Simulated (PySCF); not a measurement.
Precursor series MOX3, M = Nb. Isolated molecules, 0 K electronic values unless said otherwise. One relaxed conformer stands for each flexible species; it need not be the lowest.

The HOMO from two functionals at the same geometries (TPSS-D3(BJ)/def2-SVP), both in PySCF: PBE-D3(BJ)/def2-TZVP and B3LYP-D3(BJ)/def2-TZVP. B3LYP has the VWN-RPA correlation part, as in Gaussian. 

| species | PBE-D3(BJ)/def2-TZVP (eV) | B3LYP-D3(BJ)/def2-TZVP (eV) |
|---|---|---|
| X = F ([Nb(=O)(F)3]) | -8.91 | -10.35 |
| X = OH ([Nb(=O)(OH)3]) | -7.59 | -9.02 |
| X = OCH3 ([Nb(=O)(OCH3)3]) | -6.57 | -7.86 |
| X = H ([Nb(=O)(H)3]) | -7.78 | -8.99 |
| X = SH | -6.48 | -7.36 |

Over these rows, drawn at random from the members with no instability flagged (it was tested for open shells, ions and some series alone), PBE minus B3LYP-D3(BJ): mean +1.25 eV, from +0.88 eV to +1.44 eV.
